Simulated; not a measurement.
Input:

Input:
```yaml
crystal:
  periodic: [false, false, false]
  atoms:
    - {symbol: C, position_ang: [-2.67638851, -0.66815493, -0.33848528]}
    - {symbol: C, position_ang: [-1.46826120, 0.04972244, 0.25989300]}
    - {symbol: C, position_ang: [-0.19620114, -0.06175568, -0.56633806]}
    - {symbol: C, position_ang: [1.04087390, 0.47501431, 0.22864020]}
    - {symbol: C, position_ang: [2.29018034, 0.35586680, -0.69314593]}
    - {symbol: O, position_ang: [1.20106381, -0.12174615, 1.40433802]}
    - {symbol: H, position_ang: [-2.47371594, -1.73753657, -0.45408812]}
    - {symbol: H, position_ang: [-3.56860072, -0.56624322, 0.29036767]}
    - {symbol: H, position_ang: [-2.92587197, -0.27788499, -1.33148924]}
    - {symbol: H, position_ang: [-1.22426598, -0.34978886, 1.24808990]}
    - {symbol: H, position_ang: [-1.70953412, 1.11101196, 0.40397911]}
    - {symbol: H, position_ang: [-0.31539770, 0.46560103, -1.52680895]}
    - {symbol: H, position_ang: [-0.00316860, -1.12111823, -0.78853870]}
    - {symbol: H, position_ang: [0.84927038, 1.60040647, 0.29152175]}
    - {symbol: H, position_ang: [3.15465602, 0.77766502, -0.17304697]}
    - {symbol: H, position_ang: [2.16973216, 0.87226964, -1.65815333]}
    - {symbol: H, position_ang: [2.49716548, -0.70457063, -0.87992087]}
basis:
  gaussian:
    orbitals: def2-TZVPD
hamiltonian:
  xc: {name: B2GP-PLYP}
total_charge: -1
magnetization: {spin_polarized: false}
correlation: {electrons: outside_noble_gas}
```

Q: What final total energy does it print?

A: -272.17761 Eh (B2GP-PLYP/def2-TZVPD). The basis has 324 functions.

It need not be the lowest isomer of its formula. Whether it binds its extra electron was not tested at this geometry.
